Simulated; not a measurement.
Stepwise reaction of `C[NH][Ti]([F])([NH]C)[NH]C` with hydrogen fluoride, as a gas-phase model of exchange steps in deposition or etching. ΔE in kJ/mol.

Gas-phase electronic energies from the program, PBE0-D4/def2-TZVP geometries. CCSD(T)/CBS is the MP2 limit (def2-TZVPP, def2-QZVPP) plus CCSD(T) − MP2 in def2-TZVPP, frozen cores. This one scheme is used for every species. Functionals use def2-TZVPP. B3LYP here is the variant with VWN-RPA as its local correlation; programs differ in this. For Ti outer-core shells are correlated without core-valence functions, which leaves a few kJ/mol of doubt a bond. Scalar relativity is left out up to krypton. Each species was taken in one conformer, which may not be the lowest.

```
step                                                                  reaction  PBE-D4  B3LYP-D4  ωB97M-V  CCSD(T)/CBS
   1  `C[NH][Ti]([F])([NH]C)[NH]C` + H–F → `C[NH][Ti]([F])([F])[NH]C` + CH₃NH₂  -102.7    -103.5   -107.1        -88.1
   2      `C[NH][Ti]([F])([F])[NH]C` + H–F → `C[NH][Ti]([F])([F])[F]` + CH₃NH₂   -96.7     -96.9   -102.3        -82.9
   3          `C[NH][Ti]([F])([F])[F]` + H–F → `[F][Ti]([F])([F])[F]` + CH₃NH₂   -84.9     -82.0    -87.6        -68.5
```

**Question.** By hand: ΔE of the 3 steps together at CCSD(T)/CBS.

**Answer.** (-88.1) + (-82.9) + (-68.5) = -239.5 kJ/mol, or -79.8 kJ/mol a step.

In ΔE each step is higher than the one before. All are downhill at CCSD(T)/CBS. PBE-D4 differs from CCSD(T)/CBS by -16.4 to -13.8 kJ/mol a step. Only this route is followed, and other bonds may react first. Isolated molecules leave out the surface, adducts and barriers. Largest T1 diagnostic: 0.023.

Wall-clock times of runs on species here (2 to 15 atoms): CCSD(T)/def2-QZVPP single point, 0.75 s on 2 threads; PBE0-D4/def2-TZVP vibrational analysis (5 runs), 1.2 s to 3.7 min each on 2 to 4 threads, plus one NVIDIA H100 GPU for one of the runs. They ran on Arm Neoverse V1 or Arm Neoverse V2 (where recorded). Some hosts and some GPUs were shared, and the program was a development build.
